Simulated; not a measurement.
Nudged elastic band run: C₂H₂I

Input:

```yaml
crystal:
  periodic: [false, false, false]
  atoms:
    - { symbol: C, position_ang: [-0.748173, -0.619099, -0.285433] }
    - { symbol: C, position_ang: [-0.006719, 0.430111, -0.134072] }
    - { symbol: I, position_ang: [1.855881, 0.355579, 0.954193] }
    - { symbol: H, position_ang: [-0.848414, -1.677994, -0.066336] }
    - { symbol: H, position_ang: [-0.202675, 1.437704, -0.509752] }
magnetization:
  spin_polarized: true
  initial_magnetization: 1
basis:
  gaussian: { orbitals: def2-SVP }
hamiltonian:
  xc: pbe0
neb:
  order_check: false
  images: 9
  f_tol: 0.05
  max_iterations: 46
  final_atoms:
    - { symbol: C, position_ang: [-0.44343502, -0.86111848, -0.04743016] }
    - { symbol: C, position_ang: [0.11409024, 0.31127335, -0.03368544] }
    - { symbol: I, position_ang: [1.96978959, 0.66325762, 0.93917192] }
    - { symbol: H, position_ang: [-1.31115674, -1.41145117, -0.40144502] }
    - { symbol: H, position_ang: [-0.27938807, 1.22433969, -0.4980113] }
  initial_path:
    images:
      - { positions_ang: [[-0.748173, -0.619099, -0.285433], [-0.006719, 0.430111, -0.134072], [1.855881, 0.355579, 0.954193], [-0.848414, -1.677994, -0.066336], [-0.202675, 1.437704, -0.509752]] }
      - { positions_ang: [[-0.61994514, -0.73089599, -0.29920914], [0.01549262, 0.35937452, -0.11836356], [1.84773841, 0.38421144, 0.93870546], [-0.91656776, -1.41313906, -0.09151116], [-0.27681813, 1.32675009, -0.47102159]] }
      - { positions_ang: [[-0.49171728, -0.84269299, -0.31298528], [0.03770424, 0.28863804, -0.10265513], [1.83959581, 0.41284388, 0.92321791], [-0.98472152, -1.14828413, -0.11668633], [-0.35096125, 1.21579619, -0.43229117]] }
      - { positions_ang: [[-0.36348942, -0.95448998, -0.32676142], [0.05991586, 0.21790157, -0.08694669], [1.83145322, 0.44147632, 0.90773037], [-1.05287529, -0.88342919, -0.14186149], [-0.42510438, 1.10484228, -0.39356076]] }
      - { positions_ang: [[-0.23526156, -1.06628698, -0.34053756], [0.08212749, 0.14716509, -0.07123825], [1.82331062, 0.47010877, 0.89224282], [-1.12102905, -0.61857426, -0.16703666], [-0.4992475, 0.99388838, -0.35483035]] }
      - { positions_ang: [[-0.1070337, -1.17808397, -0.3543137], [0.10433911, 0.07642861, -0.05552982], [1.81516803, 0.49874121, 0.87675528], [-1.18918281, -0.35371932, -0.19221182], [-0.57339063, 0.88293447, -0.31609993]] }
      - { positions_ang: [[-0.17431396, -1.11469087, -0.292937], [0.10628933, 0.12339756, -0.05116094], [1.84609234, 0.53164449, 0.88923861], [-1.21357759, -0.56526569, -0.23405846], [-0.51459012, 0.95121551, -0.35248221]] }
      - { positions_ang: [[-0.24159423, -1.05129778, -0.23156029], [0.10823956, 0.17036651, -0.04679207], [1.87701665, 0.56454777, 0.90172194], [-1.23797238, -0.77681206, -0.2759051], [-0.4557896, 1.01949656, -0.38886448]] }
      - { positions_ang: [[-0.30887449, -0.98790468, -0.17018358], [0.11018979, 0.21733546, -0.04242319], [1.90794096, 0.59745105, 0.91420526], [-1.26236716, -0.98835843, -0.31775174], [-0.39698909, 1.0877776, -0.42524676]] }
      - { positions_ang: [[-0.37615476, -0.92451158, -0.10880687], [0.11214001, 0.2643044, -0.03805432], [1.93886528, 0.63035433, 0.92668859], [-1.28676195, -1.1999048, -0.35959838], [-0.33818858, 1.15605864, -0.46162903]] }
      - { positions_ang: [[-0.44343502, -0.86111848, -0.04743016], [0.11409024, 0.31127335, -0.03368544], [1.96978959, 0.66325762, 0.93917192], [-1.31115674, -1.41145117, -0.40144502], [-0.27938807, 1.22433969, -0.4980113]] }
```

Launched with:

```bash
$ dft run input.yaml --threads 1 --pin off --max-ram 2048MiB --backend cpu --events-out ev --progress --plain --runs-dir out
```

Output, in part (warnings, iteration lines, the closing report on the highest movable image, with atoms numbered from 0):

```
NEB end point (image 0): max|allowed force component| = 7.960e-4 eV/Å (the criterion of neb.relax_end_points is 1.000e-2)
NEB end point (image 10): max|allowed force component| = 8.081e-3 eV/Å (the criterion of neb.relax_end_points is 1.000e-2)
NEB iter   1: max|band force component| = 6.996e1 eV/Å  barrier→ = 12.8487 eV  barrier← = 12.7320 eV  Δτ_max = 0.1998 Å  (431 SCF iters)
NEB iter   2: max|band force component| = 1.665e1 eV/Å  barrier→ = 3.0404 eV  barrier← = 2.9237 eV  Δτ_max = 0.1918 Å  (381 SCF iters)
NEB iter   3: max|band force component| = 1.054e1 eV/Å  barrier→ = 2.1758 eV  barrier← = 2.0591 eV  Δτ_max = 0.1935 Å  (379 SCF iters)
NEB iter   4: max|band force component| = 5.914e0 eV/Å  barrier→ = 1.6666 eV  barrier← = 1.5499 eV  Δτ_max = 0.1879 Å  (372 SCF iters)
NEB iter   5: max|band force component| = 6.775e0 eV/Å  barrier→ = 1.0788 eV  barrier← = 0.9621 eV  Δτ_max = 0.1011 Å  (352 SCF iters)
NEB iter   6: max|band force component| = 4.436e0 eV/Å  barrier→ = 0.5840 eV  barrier← = 0.4672 eV  Δτ_max = 0.0982 Å  (347 SCF iters)
NEB iter   7: max|band force component| = 1.182e0 eV/Å  barrier→ = 0.2915 eV  barrier← = 0.1748 eV  Δτ_max = 0.1908 Å  (344 SCF iters)
NEB iter   8: max|band force component| = 1.445e0 eV/Å  barrier→ = 0.1904 eV  barrier← = 0.0736 eV  Δτ_max = 0.1004 Å  (343 SCF iters)
NEB iter   9: max|band force component| = 6.931e-1 eV/Å  barrier→ = 0.1546 eV  barrier← = 0.0378 eV  Δτ_max = 0.2000 Å  (341 SCF iters)
NEB iter  10: max|band force component| = 1.883e0 eV/Å  barrier→ = 0.2269 eV  barrier← = 0.1101 eV  Δτ_max = 0.1010 Å  (363 SCF iters)
NEB iter  11: max|band force component| = 1.191e0 eV/Å  barrier→ = 0.1816 eV  barrier← = 0.0649 eV  Δτ_max = 0.1004 Å  (347 SCF iters)
NEB iter  12: max|band force component| = 9.930e-1 eV/Å  barrier→ = 0.1411 eV  barrier← = 0.0244 eV  Δτ_max = 0.0935 Å  (345 SCF iters)
NEB iter  13: max|band force component| = 6.679e-1 eV/Å  barrier→ = 0.1390 eV  barrier← = 0.0223 eV  Δτ_max = 0.0161 Å  (327 SCF iters)
NEB iter  14: max|band force component| = 4.446e-1 eV/Å  barrier→ = 0.1385 eV  barrier← = 0.0218 eV  CI = image 7  Δτ_max = 0.0181 Å  (308 SCF iters)
NEB iter  15: max|band force component| = 2.421e-1 eV/Å  barrier→ = 0.1385 eV  barrier← = 0.0217 eV  CI = image 7  Δτ_max = 0.0081 Å  (302 SCF iters)
NEB iter  16: max|band force component| = 6.424e-2 eV/Å  barrier→ = 0.1384 eV  barrier← = 0.0217 eV  CI = image 7  Δτ_max = 0.0994 Å  (276 SCF iters)
NEB iter  17: max|band force component| = 8.166e-1 eV/Å  barrier→ = 0.1401 eV  barrier← = 0.0234 eV  CI = image 4  Δτ_max = 0.0497 Å  (300 SCF iters)
NEB iter  18: max|band force component| = 5.126e-1 eV/Å  barrier→ = 0.1393 eV  barrier← = 0.0226 eV  CI = image 7  Δτ_max = 0.0991 Å  (330 SCF iters)
NEB iter  19: max|band force component| = 5.037e-1 eV/Å  barrier→ = 0.1384 eV  barrier← = 0.0217 eV  CI = image 7  Δτ_max = 0.0845 Å  (327 SCF iters)
NEB iter  20: max|band force component| = 3.585e-1 eV/Å  barrier→ = 0.1384 eV  barrier← = 0.0217 eV  CI = image 7  Δτ_max = 0.0305 Å  (308 SCF iters)
NEB iter  21: max|band force component| = 1.234e-1 eV/Å  barrier→ = 0.1384 eV  barrier← = 0.0217 eV  CI = image 7  Δτ_max = 0.0056 Å  (266 SCF iters)
NEB iter  22: max|band force component| = 6.565e-2 eV/Å  barrier→ = 0.1384 eV  barrier← = 0.0217 eV  CI = image 7  Δτ_max = 0.0025 Å  (241 SCF iters)
NEB iter  23: max|band force component| = 3.945e-2 eV/Å  barrier→ = 0.1384 eV  barrier← = 0.0217 eV  CI = image 7  Δτ_max = 0.0000 Å  (550 SCF iters)
Total energy: -10200.38962068 eV, -374.8574044875 hartree
Atom 0 at    -0.555840    -0.747722    -0.156528 Å, force     0.000683     0.000240     0.000846 eV/Å
Atom 1 at     0.074336     0.363440    -0.041935 Å, force    -0.000900    -0.000305    -0.000692 eV/Å
Atom 2 at     2.035192     0.459983     0.890141 Å, force     0.000093    -0.000046     0.000038 eV/Å
Atom 3 at    -1.278450    -1.518162    -0.373951 Å, force    -0.000107     0.000038    -0.000354 eV/Å
Atom 4 at    -0.225339     1.368763    -0.359127 Å, force     0.000231     0.000073     0.000163 eV/Å
Dipole moment:    -0.345849    -0.071589    -0.155017 e Å
```

It converged. A vibrational analysis at the climbing image gives one clearly imaginary mode, 417i cm⁻¹: a first-order saddle point.

Final band:

```csv
image,path coordinate (Å),energy (kJ/mol)
0,0.00,0.0
1,0.10,0.5
2,0.19,2.1
3,0.29,4.5
4,0.38,7.5
5,0.48,10.4
6,0.57,12.6
7,0.67,13.4
8,0.77,12.8
9,0.87,11.7
10,0.97,11.3
```

Run time: 12 min on 1 thread of Arm Neoverse V1 (shared host), peak memory 0.17 GiB.
